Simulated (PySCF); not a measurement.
**CH10GeO2Si2**

CH10GeO2Si2 is a small molecule, neutral, singlet. The structure, one conformer, was relaxed in the gas phase by PBE0-D3(BJ)/def2-SVP. No frequency run checks that it is a minimum.

SMILES: [CH3][GeH]([O][SiH3])[O][SiH3]

Coordinates in Å:
```
Ge1    -0.405   -0.404   -1.288
O2     -0.911    1.159   -0.620
Si3    -1.065    1.910    0.847
O4      1.347   -0.536   -1.052
Si5     2.410   -0.114    0.149
C6     -1.278   -1.830   -0.317
H7     -0.642   -0.334   -2.798
H8     -1.592    0.962    1.881
H9     -2.016    3.049    0.702
H10     0.256    2.427    1.321
H11     3.587   -1.028    0.082
H12     2.870    1.298   -0.006
H13     1.763   -0.252    1.495
H14    -1.029   -1.752    0.752
H15    -0.935   -2.805   -0.690
H16    -2.369   -1.763   -0.434
```

Shieldings: GIAO PBE0/pcSseg-1. Shifts are against computed references at the same level: C TMS (σ 184.4 ppm), H TMS (σ 31.27 ppm), Si TMS (σ 352.0 ppm). Core levels by delta-SCF with SCAN, pcX-2 on the ionised atom and pcseg-1 elsewhere, spin-free X2C (2p3/2 is the spin-free 2p value less a third of a first-order spin-orbit splitting); from the vacuum level, for chosen atoms.

Task: Give the shieldings and core levels atom by atom.

Result: 
```tsv
atoms	bonded to	σ (ppm)	δ (ppm)	core level (eV)
Ge1	1 C + 2 O + 1 H	1281.9	-	-
O2	1 Ge + 1 Si	291.1	-	1s 537.33
Si3	1 O + 3 H	390.1	-38.1	2p3/2 107.29
O4	1 Ge + 1 Si	291.1	-	1s 537.30
Si5	1 O + 3 H	388.9	-36.9	2p3/2 107.27
C6	1 Ge + 3 H	183.9	0.5	1s 290.67
H7	1 Ge	25.80	5.46	-
H8 H9 H10	1 Si	26.13	5.13	-
H11 H12 H13	1 Si	26.19	5.08	-
H14 H15 H16	1 C	30.71	0.55	-
```

Values are those of this one static structure, with the three H of a rotating XH3 group averaged; atoms that internal rotation interchanges would show their mean in an NMR spectrum.

Task: By CAM-B3LYP/def2-SVPD (TDDFT singlets, Tamm-Dancoff triplets, ionisation by delta-SCF), where does absorption start, and what does vertical ionisation take?

Result: The lowest singlet lies at 7.24 eV (f 0.009), the strongest of the first 6 at 8.09 eV (f 0.015), the lowest triplet at 6.87 eV; vertical ionisation takes 10.37 eV.

Shieldings and excitations lack spin-orbit coupling, which matters at and next to atoms heavier than Zn.

Run times: 3 timed runs behind this (inputs of 16 atoms) took 30 s to 5 min of wall time each, on one thread of Arm Neoverse V2. For example: PBE0/pcSseg-1 NMR shielding, 30 s; TDDFT CAM-B3LYP/def2-SVPD, 5 min. This isn't a like-for-like benchmark. The hosts were shared, so the times are rough.
